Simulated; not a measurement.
Reactions of `CCCCCBr`.

Computed with an electronic-structure code on PBE0-D4/def2-TZVP structures; ΔE is electronic, products minus reactants. CBS: MP2 limit from def2 TZ/QZ plus the TZ coupled-cluster correction, frozen cores. This one scheme is used for every species, atoms too. For atomizations the MP2-based limit and the directly extrapolated one differ by several kJ/mol either way, and by 10 to 25 for some Ge, Se and Sn compounds, so smaller differences from it don't rank the levels. DFT in def2-TZVPP. No spin–orbit coupling; open shells (•) take unrestricted orbitals. Spin–orbit coupling would lower the free atoms: a little for C; clearly for Br. Elements past krypton have def2 core potentials. Bonds to Br, Ge, Se, Te are less sure, by a few kJ/mol each and by 10 to 20 or more in all where they break to atoms, as the def2 sets lack core-valence functions. Scalar relativity is left out up to krypton. Each species was taken in one conformer, which may not be the lowest.

```
                                            reaction  ωB97X-V (kJ/mol)  CCSD/CBS(def2) (kJ/mol)  PBE-D4 (kJ/mol)  PBE0-D4 (kJ/mol)
               `CCCCCBr` + `CBO` → `OBCCBr` + `CCCC`                 9                        9                9                 9
 `CCCCCBr` + `OC(O)[SeH]` → `COC(O)[SeH]` + `CCCCBr`                36                       41               43                43
                  `CCCCCBr` + HBr → `BrCBr` + `CCCC`                39                       41               32                37
                      `CCCCCBr` → Br• + 5 C• + 11 H•              6551                     6473             6663              6595
`CCCCCBr` + `[NH2][GeH3]` → `CC[NH][GeH3]` + `CCCBr`                30                       32               28                30
                  `CCCCCBr` + HBr → `BrCCBr` + `CCC`                15                       14                8                13
                     `CCCCCBr` + H₂ → `CCCBr` + `CC`               -60                      -62              -60               -62
             `CCCCCBr` + `CCCC` → `CCCCCCCBr` + `CC`                 2                        3                2                 2
              `CCCCCBr` + H₂Te → `CCC[TeH]` + `CCBr`                 3                       -4               -4                -1
                   `CCCCCBr` + H₂O → `CCCO` + `CCBr`                40                       50               41                44
```

Give the CCSD(T)/CBS values in the same order. (An estimate is asked.)

The calculation gave: 10, 42, 41, 6552, 32, 14, -57, 2, -5, 52 kJ/mol.

Largest T1 diagnostic: 0.012, for `CBO`.

Wall times of runs on species here (2 to 23 atoms): PBE-D4/def2-TZVPP single point (22 runs), 0.1 to 9.5 s each on 2 to 4 threads, plus one NVIDIA H100 GPU for 3 of the runs; wB97X-V/def2-TZVPP single point (22 runs), 0.15 to 19 s each on 2 to 4 threads, plus one NVIDIA H100 GPU for 3 of the runs; PBE0-D4/def2-TZVP relaxation (22 runs), 0.15 to 52 s each on 2 to 4 threads, plus one NVIDIA H100 GPU for 5 of the runs; PBE0-D4/def2-TZVP vibrational analysis (16 runs), 0.15 s to 3.1 min each on 2 to 4 threads, plus one NVIDIA H100 GPU for 2 of the runs. They ran on various AMD EPYC, Arm Neoverse and Intel Xeon processors (where recorded). Some hosts and some GPUs were shared with other jobs. The program was a development build.
